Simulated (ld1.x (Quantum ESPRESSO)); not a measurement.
copper: PAW pseudisation with LDA (PZ), fully relativistic reference atom.

Input for ld1.x (Quantum ESPRESSO) 7.5:

```
&input
   title='Cu', zed=29., rel=2, dft='PZ', iswitch=3,
   config='[Ar] 3d9 4s0 4p0 4f-2', rel_dist='average',
   nld=7, rlderiv=2.65, eminld=-4.0, emaxld=5.0, deld=0.02
 /
 &inputp
   pseudotype=3, lpaw=.true., tm=.true., lloc=-2, rcloc=2.20,
   nlcc=.true., new_core_ps=.true., rcore=0.70,
   which_augfun='BESSEL', rmatch_augfun=0.80,
   file_pseudopw='Cu.UPF', file_wfcaegen='ae.wfc', file_wfcncgen='nc.wfc', file_beta='beta', file_chi='chi', file_wfcusgen='us.wfc'
 /
7
4S  1  0   0.00   0.00  1.55  2.20  0.0
4S  1  0   0.00   3.35  1.55  2.20  0.0
4P  2  1   0.00   0.00  2.10  2.45  0.0
4P  2  1   0.00   0.65  2.10  2.45  0.0
3D  3  2   9.00   0.00  0.70  0.90  0.0
3D  3  2   0.00   0.90  0.70  0.90  0.0
4F  4  3  -2.00   0.05  1.70  2.25  0.0
 &test
   configts(1)='3d9 4s0 4p0'
 /
```

Command:

```bash
ld1.x < Cu.in > Cu.out
```

The program printed (shortened: banner, matrices, multipoles, cross overlaps and the repeated all-electron block are left out):

```
Program LD1 v.7.5

     !!!!!!!!!!!!!!!!!!! WARNING !!!!!!!!!!!!!!!!!!!!!!!
     Message from routine ld1_readin:
     US requires at least two energies per channel 4F
     !!!!!!!!!!!!!!!!!!!!!!!!!!!!!!!!!!!!!!!!!!!!!!!!!!!

     !!!!!!!!!!!!!!!!!!! WARNING !!!!!!!!!!!!!!!!!!!!!!!
     Message from routine ld1_readin:
     US requires at least two energies per channel 4F
     !!!!!!!!!!!!!!!!!!!!!!!!!!!!!!!!!!!!!!!!!!!!!!!!!!!
     --------------------------- All-electron run ----------------------------

     Cu
     dirac relativistic calculation

     atomic number is 29.00
     dft =PZ   lsd =0 sic =0 latt =0  beta=0.20 tr2=1.0E-14
     Exchange-correlation= PZ
                           (   1   1   0   0   0   0   0)
     mesh =1199 r(mesh) = 100.25372 a.u. xmin = -7.00 dx = 0.01250
     1 Ry =  13.60569312 eV, c = 137.03599908

     n l j   nl                  e(Ry)          e(Ha)          e(eV)
     Spin orbit split results
     1 0 0.5 1S 1( 2.00)      -650.9679      -325.4840     -8856.8698
     2 0 0.5 2S 1( 2.00)       -79.8085       -39.9043     -1085.8502
     2 1 0.5 2P 1( 2.00)       -70.2364       -35.1182      -955.6142
     2 1 1.5 2P 1( 4.00)       -68.7334       -34.3667      -935.1659
     3 0 0.5 3S 1( 2.00)       -10.2720        -5.1360      -139.7583
     3 1 0.5 3P 1( 2.00)        -7.2989        -3.6495       -99.3066
     3 1 1.5 3P 1( 4.00)        -7.1067        -3.5533       -96.6910
     3 2 1.5 3D 1( 3.60)        -2.2168        -1.1084       -30.1609
     3 2 2.5 3D 1( 5.40)        -2.1946        -1.0973       -29.8592
     4 0 0.5 4S 1( 0.00)        -1.6572        -0.8286       -22.5479
     4 1 0.5 4P 1( 0.00)        -1.1399        -0.5700       -15.5092
     4 1 1.5 4P 1( 0.00)        -1.1265        -0.5633       -15.3270
     Averaged results
     1 0     1S 1( 2.00)      -650.9679      -325.4840     -8856.8698
     2 0     2S 1( 2.00)       -79.8085       -39.9043     -1085.8502
     2 1     2P 1( 6.00)       -69.2344       -34.6172      -941.9820
     3 0     3S 1( 2.00)       -10.2720        -5.1360      -139.7583
     3 1     3P 1( 6.00)        -7.1707        -3.5854       -97.5629
     3 2     3D 1( 9.00)        -2.2035        -1.1017       -29.9799
     4 0     4S 1( 0.00)        -1.6572        -0.8286       -22.5479
     4 1     4P 1( 0.00)        -1.1310        -0.5655       -15.3877

     final scf error:  1.0E-14 reached in  25 iterations

     Etot =   -3302.409304 Ry,   -1651.204652 Ha,  -44931.567563 eV

     Ekin =    3358.397743 Ry,    1679.198872 Ha,   45693.329082 eV
     Encl =   -7916.021256 Ry,   -3958.010628 Ha, -107702.955970 eV
     Eh   =    1383.735400 Ry,     691.867700 Ha,   18826.679210 eV
     Exc  =    -128.521191 Ry,     -64.260596 Ha,   -1748.619885 eV

     normalization and overlap integrals

     s(1S/1S) =  1.000000  <r> =   0.0522  <r2> =    0.0037  r(max) =   0.0341
     s(2S/2S) =  1.000000  <r> =   0.2354  <r2> =    0.0655  r(max) =   0.1960
     s(2P/2P) =  1.000000  <r> =   0.2043  <r2> =    0.0513  r(max) =   0.1565
     s(2P/2P) =  1.000000  <r> =   0.2077  <r2> =    0.0529  r(max) =   0.1585
     s(3S/3S) =  1.000000  <r> =   0.7112  <r2> =    0.5850  r(max) =   0.6112
     s(3P/3P) =  1.000000  <r> =   0.7387  <r2> =    0.6451  r(max) =   0.6112
     s(3P/3P) =  1.000000  <r> =   0.7493  <r2> =    0.6637  r(max) =   0.6189
     s(3D/3D) =  1.000000  <r> =   0.9183  <r2> =    1.1055  r(max) =   0.5887
     s(3D/3D) =  1.000000  <r> =   0.9245  <r2> =    1.1208  r(max) =   0.5961
     s(4S/4S) =  1.000000  <r> =   2.2522  <r2> =    5.7664  r(max) =   1.9304
     s(4P/4P) =  1.000000  <r> =   2.6982  <r2> =    8.3293  r(max) =   2.2995
     s(4P/4P) =  1.000000  <r> =   2.7262  <r2> =    8.4999  r(max) =   2.3285

     ------------------------ End of All-electron run ------------------------

     --------------------- Generating PAW atomic setup --------------------

      Generating local potential from pseudized AE potential:
      Matching radius rcloc =   2.2000
      Enforcing V''(0)=0 (lloc=-2)

      Local pseudo, rcloc= 2.187 Estimated cut-off energy=     6.24 Ry

      Computing core charge for nlcc:

       r > 0.70 : true rho core
      Core charge pseudized with two Bessel functions
      Integrated core pseudo-charge :   9.77

     Fully relativistic calculation: |psi|^2

     Wfc 4S LC norm =  0.99994240 SC norm =  0.00005550 missing  0.00000209
     Speed at rcutus      0.616 a.u.,  v/c =  0.004493,  (v/c)^2 =  0.00002019

     Wfc 4P LC norm =  0.99995877 SC norm =  0.00004086 missing  0.00000037
     Speed at rcutus      0.621 a.u.,  v/c =  0.004528,  (v/c)^2 =  0.00002051

     Wfc 4P LC norm =  0.99995936 SC norm =  0.00003611 missing  0.00000453
     Speed at rcutus      0.624 a.u.,  v/c =  0.004557,  (v/c)^2 =  0.00002077

     Wfc 3D LC norm =  0.99972641 SC norm =  0.00027357 missing  0.00000002
     Speed at rcutus      2.556 a.u.,  v/c =  0.018652,  (v/c)^2 =  0.00034791

     Wfc 3D LC norm =  0.99972908 SC norm =  0.00027073 missing  0.00000019
     Speed at rcutus      2.560 a.u.,  v/c =  0.018680,  (v/c)^2 =  0.00034896
      Wfc-us  4S rcutus= 2.187  Estimated cut-off energy=     9.70 Ry
      Wfc-us  4S rcutus= 2.187  Estimated cut-off energy=    21.78 Ry
      Wfc-us  4P rcutus= 2.479  Estimated cut-off energy=    12.38 Ry
      Wfc-us  4P rcutus= 2.479  Estimated cut-off energy=    12.35 Ry
      Wfc-us  4P rcutus= 2.479  Estimated cut-off energy=    18.18 Ry
      Wfc-us  4P rcutus= 2.479  Estimated cut-off energy=    17.90 Ry
      Wfc-us  3D rcutus= 0.889  Estimated cut-off energy=   143.73 Ry
      Wfc-us  3D rcutus= 0.889  Estimated cut-off energy=   143.68 Ry
      Wfc-us  3D rcutus= 0.889  Estimated cut-off energy=   160.72 Ry
      Wfc-us  3D rcutus= 0.889  Estimated cut-off energy=   160.28 Ry
      Wfc-us  4F rcutus= 2.243  Estimated cut-off energy=    28.40 Ry
      Wfc-us  4F rcutus= 2.243  Estimated cut-off energy=    28.40 Ry

     Required augmentation: BESSEL   radius:    0.800000
     Suggested rho cutoff for augmentation: 238.75 Ry

     Estimated PAW energy = -205.412762 Ryd

     ------------------- End of pseudopotential generation -------------------

     Computing logarithmic derivative in   2.65508
     Computing logarithmic derivative in   2.65508
     Computing the partial wave expansion
     R is outside the sphere for l=    0 j= 0.50
     R is outside the sphere for l=    0 j= 0.50
     R is outside the sphere for l=    1 j= 0.50
     R is outside the sphere for l=    1 j= 0.50
     R is outside the sphere for l=    1 j= 1.50
     R is outside the sphere for l=    1 j= 1.50
     R is outside the sphere for l=    2 j= 1.50
     R is outside the sphere for l=    2 j= 1.50
     R is outside the sphere for l=    2 j= 2.50
     R is outside the sphere for l=    2 j= 2.50
     R is outside the sphere for l=    3 j= 2.50
     R is outside the sphere for l=    3 j= 3.50

     ---------------------- Testing the pseudopotential ----------------------

     Cu
     dirac relativistic calculation

     atomic number is 29.00   valence charge is 11.00
     dft = SLA  PZ   NOGX NOGC   lsd =0 sic =0 latt =0  beta=0.20 tr2=1.0E-14
     mesh =1199 r(mesh) = 100.25372 xmin = -7.00 dx = 0.01250

     n l  j  nl             e AE (Ry)       e PS (Ry)    De AE-PS (Ry)
     3 2 1.5 3D   1( 3.60)       -2.21678       -2.21678        0.00000
     3 2 2.5 3D   1( 5.40)       -2.19461       -2.19461        0.00000
     1 0 0.5 4S   1( 0.00)       -1.65724       -1.65725        0.00000
     2 1 0.5 4P   1( 0.00)       -1.13990       -1.13990        0.00000
     2 1 1.5 4P   1( 0.00)       -1.12652       -1.12652        0.00000

     eps = 6.9E-15  iter =  3

     Etot =   -3302.409304 Ry,   -1651.204652 Ha,  -44931.567563 eV
     Etotps =  -205.412762 Ry,    -102.706381 Ha,   -2794.783006 eV

     Ekin =     184.197243 Ry,      92.098622 Ha,    2506.131169 eV
     Encl =    -343.206834 Ry,    -171.603417 Ha,   -4669.566858 eV
     Ehrt =      82.118019 Ry,      41.059009 Ha,    1117.272561 eV
     Ecxc =    -128.521190 Ry,     -64.260595 Ha,   -1748.619877 eV
     (Ecc =     -20.626474 Ry,     -10.313237 Ha,    -280.637471 eV)

     ---------------------- End of pseudopotential test ----------------------
```

Generation and configuration tests took about 3.9 s on one core of a shared server CPU.
